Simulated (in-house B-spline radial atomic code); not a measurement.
Radial electron density of Db IX (Db8+), [Rn] 5f11. Computed with an all-electron radial atomic-structure program (B-spline basis): scalar-relativistic (X2C) PBEsol, spin-polarised, spherical fractional occupations, Fermi nucleus of rms radius 5.95995 fm.

One-electron X2C: radii and densities carry no picture-change correction, so inner-shell <1/r> comes out high (for 1s by about 2 % at Z = 33, 5 % at 54, 10 % at 75, 30 % at 118) and <r> low.

Columns: r (bohr), 4πr²n(r) (electrons per bohr), bar.

```
 0.00019    15.43 ###
0.000236    19.73 ####
0.000292    24.82 #####
0.000362    30.99 ######
0.000448    38.31 ########
0.000555    47.05 ##########
0.000688    57.37 ############
0.000852    69.29 ##############
 0.00106    83.19 #################
 0.00131    98.23 ####################
 0.00162    114.5 #######################
   0.002    131.2 ###########################
 0.00248    147.8 ##############################
 0.00308    162.6 #################################
 0.00381    173.4 ###################################
 0.00472    178.8 ####################################
 0.00584    177.2 ####################################
 0.00724    168.5 ##################################
 0.00897      155 ################################
  0.0111      142 #############################
  0.0138    136.5 ############################
   0.017    145.2 ##############################
  0.0211    169.2 ###################################
  0.0261    198.3 ########################################
  0.0324    215.7 ############################################
  0.0401    207.3 ##########################################
  0.0497    181.4 #####################################
  0.0615      168 ##################################
  0.0762    186.4 ######################################
  0.0944      211 ###########################################
   0.117    196.7 ########################################
   0.145    153.2 ###############################
   0.179      140 #############################
   0.222    159.3 #################################
   0.275      147 ##############################
   0.341     95.3 ###################
   0.422     63.3 #############
   0.523    60.99 ############
   0.647    54.63 ###########
   0.802    38.67 ########
   0.993    25.31 #####
    1.23     15.3 ###
    1.52    7.099 #
    1.89    2.026 
    2.34   0.3325 
     2.9  0.02656 
    3.59 0.0008859 
    4.44 1.031e-05
```

On this grid the curve has 4 maxima, near 0.00472, 0.0324, 0.0944, 0.222 bohr.

The 6p down radial function P(r) = rR(r), positive near the nucleus:

```csv
r (bohr),P
0.000236,0.001224
0.000362,0.002102
0.000555,0.003587
0.000852,0.006177
0.00131,0.01078
0.002,0.0188
0.00308,0.03325
0.00472,0.05781
0.00724,0.09749
0.0111,0.1538
0.017,0.2137
0.0261,0.2297
0.0401,0.1155
0.0615,-0.1492
0.0944,-0.3029
0.145,0.04677
0.222,0.419
0.341,-0.1618
0.523,-0.5597
0.802,0.4669
1.23,1.079
1.89,0.5079
2.9,0.06321
4.44,0.001292
```

The calculation behind this took 0.26 s of wall time on one thread (processor not recorded).
